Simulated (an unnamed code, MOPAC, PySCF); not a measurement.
Quantity: isomer energy relative to the lowest isomer of its set, in kcal/mol, for 12 gas-phase cases. Each level is set beside frozen-core CCSD(T)/cc-pVTZ (unnamed code) at the same geometry; that level has limits of its own, so these are differences and not errors against nature. The cases were drawn at random from main-group species without core potentials whose T1 diagnostic is under 0.02 (0.04 for open shells) and whose DFT solution showed no instability where it was tested. HF, MP2 and DFT values come from PySCF or the unnamed code, semi-empirical ones (differences of heats of formation) from MOPAC.

```csv
case,reference level,PBE-D3(BJ)/def2-TZVP
`Bc1occc1F` against `Bc1ccc(F)o1`,3.48,3.30
`B/C=C/C=C\C` against `B/C=C/C=C/C`,1.41,1.43
`Oc1ccoc1` (H–O–C–C torsion 180°) against `O=C1C=COC1`,5.87,7.20
`OC1=CC1` (H–O–C–C torsion 180°) against `CC=C=O`,43.5,43.1
`CC#CO` against `CC=C=O`,29.8,33.6
`NBBN` (N–B–B–N torsion 73°) against `BNBN` (B–N–B–N torsion 180°),25.2,22.4
"`SCS` (H–S–C–S torsion 70°, S–C–S–H torsion -70°) against `CSS` (C–S–S–H torsion 88°)",5.73,8.47
`C#CC=C=N` against `CC#CC#N`,29.7,24.7
`OC1C=C1` (H–O–C–C torsion 114°) against `CC=C=O`,43.1,44.4
`Bc1ccc(O)s1` against `Bc1sccc1O`,1.68,0.77
`C=C=C=C=N` against `CC#CC#N`,34.5,20.2
`N=c1c2c1C2` against `CC#CC#N`,82.5,71.5
```

Problem. How far do PBE and the other levels lie from the reference level over this set, and where does PBE do worst and best?

Solution. 
```csv
level,cases,mean signed difference,mean absolute difference,largest
B3LYP-D3(BJ)/def2-TZVP,4,-3.06,3.62,-9.43
M06-2X/def2-TZVP,4,-3.67,3.70,-7.04
PBE-D3(BJ)/def2-TZVP,12,-2.11,3.64,-14.3
frozen-core MP2/cc-pVTZ,12,+0.17,1.34,+4.21
B3LYP/3-21G,12,+7.06,9.07,+44.8
B3LYP/6-311+G**,12,-0.39,2.37,-9.25
B3LYP/6-31G*,12,+2.04,3.29,+7.29
BP86/6-31G*,12,+0.27,3.80,-11.4
M06-2X/6-31G*,12,+0.24,1.59,-5.50
PBE/6-31G*,12,-0.13,3.84,-11.6
SVWN5/6-31G*,12,-2.52,4.05,-17.1
frozen-core MP2/6-31G*,12,+3.00,3.26,+9.65
HF/3-21G,12,+10.5,12.5,+74.6
HF/6-31G*,12,+5.84,5.91,+17.7
HF/STO-3G,12,+12.0,14.7,+75.7
HF/cc-pVTZ,12,+3.30,3.39,+13.4
AM1,12,+6.13,11.5,+91.3
PM3,12,+3.33,9.22,+67.2
PM6,12,+4.49,8.61,+54.1
PM7,12,+5.89,10.2,+65.3
```
PBE-D3(BJ)/def2-TZVP lies farthest off for `C=C=C=C=N` against `CC#CC#N` (-14.3 kcal/mol); `N=c1c2c1C2` against `CC#CC#N` (-11.0 kcal/mol); `C#CC=C=N` against `CC#CC#N` (-4.99 kcal/mol). It lies closest for `B/C=C/C=C\C` against `B/C=C/C=C/C` (+0.02 kcal/mol); `Bc1occc1F` against `Bc1ccc(F)o1` (-0.18 kcal/mol); `OC1=CC1` (H–O–C–C torsion 180°) against `CC=C=O` (-0.31 kcal/mol).
